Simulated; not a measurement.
Consider the ligand exchange at the Si–O bond: `N[SiH](O)[SiH3]` + `C=N` → `C=N[SiH](N)[SiH3]` + H₂O.

Calculated with an electronic-structure code (gas phase, PBE0-D4/def2-TZVP geometries, no zero-point term in ΔE). CCSD(T)/CBS adds triple-zeta CCSD(T) − MP2 to the extrapolated MP2 energy (def2 sets, frozen cores). This one scheme is used for every species. Functionals use def2-TZVPP. B3LYP here is the variant with VWN-RPA as its local correlation; programs differ in this. One conformer a species, not always the lowest.

```
             level  ΔE (kJ/mol)  difference from CCSD(T)/CBS
            PBE-D4         51.4                         -3.6
           PBE0-D4         52.6                         -2.4
           ωB97X-V         59.2                          4.2
           ωB97M-V         58.3                          3.3
            B2PLYP         59.9                          4.9
               PBE         55.6                          0.6
              PBE0         56.5                          1.5
             B3LYP         62.2                          7.2
     HF/def2-TZVPP         67.0                         12.0
    MP2/def2-TZVPP         53.5                         -1.5
SCS-MP2/def2-TZVPP         57.5                          2.5
   CCSD/def2-TZVPP         59.5                          4.5
CCSD(T)/def2-TZVPP         57.2                          2.2
     HF/def2-QZVPP         66.8                         11.8
SCS-MP2/def2-QZVPP         56.3                          1.3
      HF/CBS(def2)         66.8                         11.8
       CCSD(T)/CBS         55.0                            0
```

Largest T1 diagnostic among the species: 0.013.

In def2-TZVPP, CCSD(T) changes the Hartree–Fock value by −9.7 kJ/mol (the triples alone add −2.3 kJ/mol) and MP2 changes it by −13.5 kJ/mol. The D4 term adds −6.6 kJ/mol with B3LYP and −3.9 kJ/mol with PBE0; it sums over pairs of atoms, weighted by their polarisabilities, and B3LYP, whose exchange is more repulsive, gets the larger term.

CCSD(T)/CBS has its own doubt, a few kJ/mol and more with outer-core shells, so smaller differences from it don't rank the levels.

Wall-clock times of runs on species here (3 to 13 atoms): PBE0-D4/def2-TZVPP single point (4 runs), 0.2 to 4.2 s each; B97M-V/def2-TZVPP single point (3 runs), 0.55 to 3.2 s each; wB97M-V/def2-TZVPP single point (4 runs), 0.55 to 15 s each; PBE0-D4/def2-TZVP vibrational analysis (3 runs), 0.8 to 58 s each; CCSD(T)/def2-TZVPP single point (4 runs), 0.3 s to 4.3 min each; PBE0-D4/def2-TZVP relaxation (4 runs), 0.8 to 46 s each. They ran on 2 to 4 threads of Arm Neoverse V1 or Intel Xeon 6975P-C (where recorded). Some hosts were shared, so the times are rough. The program was a development build.
